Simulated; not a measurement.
Cost against result

Saddle point of C3H9Al, singlet (C₃H₆ (C=CC) + AlH₃ → C₃H₉Al ([CH3][CH2][CH2][AlH2]); bonds formed: Al1–C5, H2–C6; bonds broken: Al1–H2), PBE0-D4/def2-TZVP structure:

```tsv
atom	x (Å)	y (Å)	z (Å)
Al1	0.3144	-0.7086	1.5487
H2	-1.1354	-0.7152	0.7391
H3	1.1363	-1.9901	1.1035
H4	0.1051	-0.1136	3.0028
C5	0.8744	0.8749	0.2493
C6	-0.3973	0.5445	-0.2303
C7	-0.5761	-0.2040	-1.5128
H8	1.7431	0.5308	-0.3014
H9	0.9971	1.7528	0.8720
H10	-1.2320	1.1653	0.0805
H11	0.1788	-0.9849	-1.6200
H12	-1.5645	-0.6551	-1.5928
H13	-0.4439	0.5031	-2.3386
```

Barriers are electronic and count from the start structure reached by relaxing down the imaginary mode.

Program: an electronic-structure code. Basis: as named in each row. Cores are frozen in the correlated methods. B3LYP uses VWN-RPA correlation. Extrapolation: Hartree–Fock as exp(−7.88 √X), correlation as X^−2.97.

Times are rough, for one single point on 4 threads of a shared host (Arm Neoverse V1).

The estimate by CCSD(T) at an estimated basis limit (MP2 extrapolated from triple and quadruple zeta, plus CCSD(T) − MP2 in triple zeta) is 12.56 kcal/mol.

```
      method       basis  time (s)  barrier (kcal/mol)  method less estimate
          HF      STO-3G   under 1               19.14                  6.58
      PBE-D4      STO-3G   under 1                3.08                 -9.48
       SPW92    def2-SVP   under 1                2.00                -10.55
    B3LYP-D4       6-31G   under 1               14.50                  1.94
      PBE-D4    def2-SVP   under 1                6.43                 -6.13
     PBE0-D4    def2-SVP   under 1                7.98                 -4.58
       SPW92  def2-TZVPP         1                2.77                 -9.79
      PBE-D4  def2-TZVPP         2                7.07                 -5.49
     BLYP-D4  def2-TZVPP         2               10.85                 -1.70
    B3LYP-D4  def2-TZVPP         3               11.68                 -0.88
    BHLYP-D4  def2-TZVPP         3               13.83                  1.27
     PBE0-D4  def2-TZVPP         3                8.65                 -3.90
CAM-B3LYP-D4  def2-TZVPP         3               12.12                 -0.43
     CCSD(T)    def2-SVP         4               13.03                  0.47
   r2SCAN-D4  def2-TZVPP         4                7.58                 -4.98
     wB97M-V    def2-SVP         5               10.55                 -2.01
  r2SCAN0-D4  def2-TZVPP         5                8.97                 -3.59
      B2PLYP  def2-TZVPP         6               11.88                 -0.68
  RPA on PBE  def2-TZVPP         6               12.04                 -0.52
    PBE-QIDH  def2-TZVPP         6               10.29                 -2.26
     wB97X-V  def2-TZVPP         8               11.77                 -0.79
     wB97M-V  def2-TZVPP         9               11.80                 -0.75
      B97M-V  def2-TZVPP        11                9.99                 -2.57
         MP2  def2-QZVPP        27               12.38                 -0.18
     CCSD(T)  def2-TZVPP       130               12.73                  0.17
```

All methods are single points on the PBE0-D4 structures.

T1 diagnostic: at most 0.015.

Labels in which every atom is bracketed show which atoms are joined, not bond orders.
